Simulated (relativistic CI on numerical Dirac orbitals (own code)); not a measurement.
## Md XXIX: sensitivity of the levels to the model

Base calculation: Dirac-Coulomb-Breit CI, separate exchange-only KLI orbitals for each configuration, QED by a radiative potential, unscaled Slater integrals.

CI space (outside the closed core [Kr] 4d10 4f14): 5s²5p⁶5d⁵, 5s²5p⁶5d⁴5f, 5s²5p⁵5d⁶, 5s²5p⁶5d⁴6s, 5s²5p⁶5d⁴5g, 5s5p⁶5d⁶, 5s²5p⁵5d⁵5f, 5s²5p⁶5d⁴6p, 5s²5p⁶5d³5f6s, 5s²5p⁵5d⁵5g, 5s5p⁶5d⁵5f, 5s²5p⁶5d³6s6p, 5s²5p⁶5d⁴6d, 5s²5p⁶5d⁴7s, 5s²5p⁶5d³6s², 5s²5p⁶5d²5f6s², 5s²5p⁶5d²5g6s², 5s²5p⁵5d³5f6s², 5p⁶5d⁷, 5p⁵5d⁸, 5p⁵5d⁷5f. Double excitations out of closed p, d and f shells are left out; levels of such configurations are missing from the list, as are those of other unlisted configurations, and high levels can miss mixing partners. These lack a partner that the ground configuration has and come out too high: 5s²5p⁵5d⁵5g.

Variants: (1) P86 correlation estimate; (2) only the first 3 configurations. Shifts of the energy above 5s²5p⁶5d⁵ ⁴P5/2, in cm⁻¹, for the lowest level and the first level of each name with at least 55 % of one term (blank where a level changes its place among those of its configuration and J or its character, or is not in the variant):

```csv
Level,Base,Δ(1),Δ(2)
5s²5p⁶5d⁵ ⁴P5/2,0,0,0
5s²5p⁶5d⁵ ²D3/2,228980,+5,-1682
5s²5p⁶5d⁵ ⁴G9/2,304907,+8,+3814
5s²5p⁶5d⁵ ²I13/2,313739,+10,+5576
5s²5p⁶5d⁵ ⁴D1/2,313913,+9,+2223
5s²5p⁶5d⁵ ²G7/2,339201,+14,+4170
5s²5p⁶5d⁵ ⁴F5/2,345258,+6,-74
5s²5p⁶5d⁵ ²P3/2,411414,+23,+3224
5s²5p⁵5d⁶ ⁴H°13/2,1338009,+1006,-19212
5s²5p⁵5d⁶ ⁴I°15/2,1364847,+1007,-17922
```

At this charge energies of transitions that change n are usually good to better than 1 %, and those within a shell (Δn = 0) to a few per cent. Terms inside the open d or f shell come out 10 to 20 % too wide with unscaled integrals.

Ionisation energy from the two ground configurations alone: base 827.82 eV; P86 correlation estimate 829.778 eV. The NIST ASD value (theoretical) is 828 eV.

LS names give the leading component of a level, which can be under half, so a name can repeat, a term be missing and a line seem to break the LS rules.

Run times: 3 timed runs behind this took 0.49 to 20 s of wall time each, on one thread of Arm Neoverse V2 or Intel Xeon Platinum 8375C (Ice Lake). The hosts were shared with other jobs.
